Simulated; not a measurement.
Spin states of TiCl2(OSiH3) ([SiH3][O][Ti]([Cl])[Cl]). Each multiplicity (2, 4) was relaxed separately from this start (or a copy with other small noise):

```xyz
8

Ti     0.1911     0.4697     1.6728
Cl     0.1372    -0.8297     3.3419
Cl     1.2464     2.2562     1.9311
O     -0.3806    -0.0031     0.1215
Si    -0.3228    -0.3915    -1.4580
H      0.3407     0.7205    -2.1602
H     -1.7004    -0.5839    -1.8993
H      0.4885    -1.6383    -1.5498
```

Charge 0. Energies are electronic, without zero-point terms. Only these multiplicities were tried. The multiplicity alone is fixed; the spatial state is the one that the search reached.

Q: Which multiplicity is lowest with PBE/def2-TZVP (unrestricted), and by how much?

A: Doublet < quartet. The doublet lies lowest; the quartet follows 84.0 kcal/mol above it.

| state | ΔE (kcal/mol) | <S²> | point group | bonding | Hessian |
|---|---|---|---|---|---|
| doublet | 0.0 | 0.75 | C1 | same bonds, trigonal planar | very flat minimum (lowest mode 12 cm⁻¹; its symmetry is not resolved) |
| quartet | 84.0 | 3.76 | C1 | same bonds, planar with angles of 68°, 146° and 147°, with a short Cl···Cl contact of 2.69 Å | very flat minimum (lowest mode 8 cm⁻¹; its symmetry is not resolved) |

- doublet: distances Ti1–Cl2 2.215 Å, Ti1–Cl3 2.215 Å, Ti1–O4 1.788 Å; angles at Ti1 119, 119, 122°.
- quartet: distances Ti1–Cl2 2.417 Å, Ti1–Cl3 2.418 Å, Ti1–O4 1.828 Å; angles at Ti1 68, 146, 147°.
